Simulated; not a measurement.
Fe, 26 electrons, occupied as [Ar] 3d5 4s2 4p1 (not the ground configuration).

Calculated with a radial shooting solver on a logarithmic mesh with Libxc functionals: scalar-relativistic Kohn-Sham, RPBE, spin-polarised, spherical densities, point nucleus; open shells are filled with parallel spins first.

Energy parts (hartree):
part                       energy
total                 -1272.58058
kinetic                1287.85866
electron-nucleus      -3036.71936
Hartree                 532.01153
exchange-correlation    -55.73141

Orbitals (lengths in bohr, moments of r in powers of bohr):
orbital	occ.	eigenvalue (hartree)	<1/r>
1s up	1	-257.4849	25.98
1s down	1	-257.4846	25.98
2s up	1	-30.44785	5.554
2s down	1	-30.35411	5.567
2p up	3	-25.96813	5.447
2p down	3	-25.89731	5.459
3s up	1	-3.80567	1.762
3s down	1	-3.58979	1.750
3p up	3	-2.54635	1.626
3p down	3	-2.33367	1.611
3d up	5	-0.58037	1.293
3d down	0	-0.38146	1.243
4s up	1	-0.29434	0.4888
4s down	1	-0.23218	0.4556
4p up	1	-0.10942	0.3618
4p down	0	-0.07024	0.3233

The highest occupied level is 4p up at -2.977 eV. The configuration is held as typed, so some empty levels lie below it. Summed over all electrons, <r^2> = 46.96 bohr^2, which gives a Langevin (diamagnetic) susceptibility term of -37.2 x 10^-6 cm^3/mol. The density falls to 0.001 e/bohr^3 at r = 4.70 bohr. Spin moment in Bohr magnetons: 6.

Time and hardware: the calculation behind this took 0.16 s of wall time on one thread (processor not recorded).
